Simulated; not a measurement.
Species: Cn XXVIII. Configuration: [Xe] 4f14 5d10 5f(5/2: 6, 7/2: 0) 6s1 (not the ground configuration). Calculated with a radial shooting solver on a logarithmic mesh with Libxc functionals: Dirac Kohn-Sham, BLYP, spin-unpolarised, spherical densities, finite nucleus; Fermi nuclear charge, rms radius 6.07 fm (estimated from 0.836 A^(1/3) + 0.57 fm).

Spin-orbit splittings of the eigenvalues, e(l+1/2) - e(l-1/2), with zeta = 2 splitting/(2l+1) and mean radii in bohr:

shell,occ.,splitting (eV),zeta (eV),<r> j=l-1/2,<r> j=l+1/2
2p,6,10840,7229,0.03121,0.04461
3p,6,2622,1748,0.09859,0.1224
3d,10,448.2,179.3,0.1043,0.1108
4p,6,750.6,500.4,0.2240,0.2672
4d,10,121.7,48.69,0.2583,0.2697
4f,14,36.03,10.29,0.2484,0.2537
5p,6,226.5,151.0,0.4523,0.5281
5d,10,34.49,13.80,0.5480,0.5679
5f,6,8.783,2.509,0.6057,0.6147

The run behind this took 0.23 s of wall time on one thread (processor not recorded).
